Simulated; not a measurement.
Ac LIX, 31 electrons, occupied as [Ar] 3d10 4s2 4p1 (the NIST ground configuration). Method: Dirac Kohn-Sham, LB94 model potential, spin-unpolarised, spherical densities, finite nucleus; open shells fill j = l - 1/2 first; Fermi nuclear charge, rms radius 5.6697 fm; computed with a radial shooting solver on a logarithmic mesh with Libxc functionals.

Unscreened Slater integrals over Kohn-Sham orbitals (cm^-1). Large and small components are both included. Empty in this configuration: 4p3/2.

F0(4p1/2,4p1/2): 669110
F0(4p1/2,4s1/2): 661690
G1(4p1/2,4s1/2): 434840
F0(4p1/2,3d5/2): 833630
G3(4p1/2,3d5/2): 85398
F0(4p1/2,3d3/2): 840050
G1(4p1/2,3d3/2): 83856
F0(4p1/2,4p3/2): 642060
G2(4p1/2,4p3/2): 313990
F0(4s1/2,4s1/2): 655240
F0(4s1/2,3d5/2): 816480
G2(4s1/2,3d5/2): 80824
F0(4s1/2,3d3/2): 822200
G2(4s1/2,3d3/2): 79337
F0(4s1/2,4p3/2): 636070
G1(4s1/2,4p3/2): 418360
F0(3d5/2,3d5/2): 1399200
F2(3d5/2,3d5/2): 719770
F4(3d5/2,3d5/2): 464710
F0(3d5/2,3d3/2): 1423500
F2(3d5/2,3d3/2): 727030
G2(3d5/2,3d3/2): 706660
G4(3d5/2,3d3/2): 455930
F0(3d5/2,4p3/2): 783710
F2(3d5/2,4p3/2): 232200
G1(3d5/2,4p3/2): 74172
G3(3d5/2,4p3/2): 75870
F0(3d3/2,3d3/2): 1449700
F2(3d3/2,3d3/2): 736480
F0(3d3/2,4p3/2): 789340
F2(3d3/2,4p3/2): 227200
G1(3d3/2,4p3/2): 73975
G3(3d3/2,4p3/2): 74156
F0(4p3/2,4p3/2): 619390
F2(4p3/2,4p3/2): 318060

Timing: the calculation behind this took 0.08 s of wall time on one thread (processor not recorded).
